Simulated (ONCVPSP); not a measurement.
indium ONCV: all-electron and pseudo phase curves

* Element: In (Z = 49)
* Generator: ONCVPSP 4.0.1
* Type: optimised norm-conserving Vanderbilt (ONCV)
* Functional: PBEsol
* Relativity: fully relativistic
* Frozen core: [Ar] 3d10
* Valence charge: 21
* Reference configuration: 4s2 4p6 4d10 5s2 5p1
* Partial waves: 4s+5s: rc 1.55 bohr, ncon 5, nbas 8, qcut 7.1 1/bohr, 2 projectors; 4p+5p: rc 1.80 bohr, ncon 3, nbas 7, qcut 9.6 1/bohr, 2 projectors; 4d: rc 1.80 bohr, ncon 3, nbas 7, qcut 10.1 1/bohr, 2 projectors, debl 0.5 Ha
* Local potential: polynomial inside 1.10 bohr (lpopt 1, dvloc0 0 Ha)
* Core correction: Teter function, fcfact 3.75, rcfact 1.5

Open shells are filled in proportion to 2j + 1.

In the d channel the program set the typed energies aside and used -0.670, 0.250 Ha (j = l + 1/2; the other j can differ).

The phase is arctan(r·R′/R) of the radial function R(r), unwrapped; energies in Ha, scanned from -6 to 5 Ha. A pole is an energy at which the radial function vanishes at the test radius. The pseudo phase is shifted by a multiple of π to meet the all-electron one at the reference energy, and phase errors are pseudo minus all-electron; the curves can meet again beyond the range given. Levels narrower than the energy grid can be missing from the lists of poles.

Task: For each channel, where are the poles, and over which energies does the pseudopotential scatter like the atom?

Result:

| channel | radius (bohr) | reference energy (Ha) | poles, all-electron | poles, pseudo | unbroken range about the reference energy with phases within 0.05 rad | phase error 1 Ha above the reference energy (rad) |
| --- | --- | --- | --- | --- | --- | --- |
| s | 1.57 | -0.30 | -4.14 | -4.14 | the whole range | -0.000 |
| p3/2 | 1.83 | -0.09 | -2.64, 4.41 | -2.64, 4.38 | the whole range | -0.000 |
| p1/2 | 1.83 | -0.10 | -2.92, 4.15 | -2.92, 4.13 | the whole range | -0.000 |
| d5/2 | 1.83 | -0.67 | -0.25 | -0.25 | the whole range | -0.000 |
| d3/2 | 1.83 | -0.70 | -0.30 | -0.30 | the whole range | -0.000 |

Phases in the d5/2 channel:

| E (Ha) | all-electron | pseudo |
| --- | --- | --- |
| -5.96 | 1.378 | 1.378 |
| -5.40 | 1.365 | 1.365 |
| -4.84 | 1.350 | 1.350 |
| -4.28 | 1.330 | 1.330 |
| -3.72 | 1.305 | 1.305 |
| -3.16 | 1.269 | 1.269 |
| -2.60 | 1.214 | 1.214 |
| -2.04 | 1.110 | 1.110 |
| -1.48 | 0.816 | 0.816 |
| -0.92 | -0.694 | -0.694 |
| -0.36 | -1.514 | -1.514 |
| 0.20 | -1.733 | -1.733 |
| 0.76 | -1.903 | -1.903 |
| 1.32 | -2.166 | -2.166 |
| 1.88 | -2.812 | -2.812 |
| 2.44 | -3.817 | -3.816 |
| 3.00 | -4.269 | -4.269 |
| 3.56 | -4.452 | -4.452 |
| 4.12 | -4.550 | -4.549 |
| 4.68 | -4.612 | -4.612 |

The ONCVPSP run behind this took 5.8 s of wall time on one thread (processor not recorded).
